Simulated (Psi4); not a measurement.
Psi4 was given this input:
```
memory 2 GB

molecule {
-1 1
O     0.00331424   -0.00072523    1.15085558
C    -0.00480857    1.10916172    0.26448605
C     0.00618756   -1.05863609    0.30308132
C    -0.00715679    0.81484723   -1.06555540
C     0.00039392   -0.64547339   -0.98975849
H    -0.00807905    2.06158188    0.79005941
H     0.01244746   -2.04160206    0.76339482
H     0.00142101   -1.33357490   -1.83381975
}

set {
  basis sto-3g
}

energy('b97m-v')
print_variables()
```

Q: What does this run give for the number of basis functions, total energy, nuclear repulsion energy?

A: 
The number of basis functions is 28 and the total energy comes out as -226.3453 Eh. The nuclear repulsion energy comes out as 150.7819 Eh.

A gas-phase anion may not be bound at this level; its values then depend on the basis.

Q: Roughly what does it cost on one core?

A: roughly 90 core-seconds.
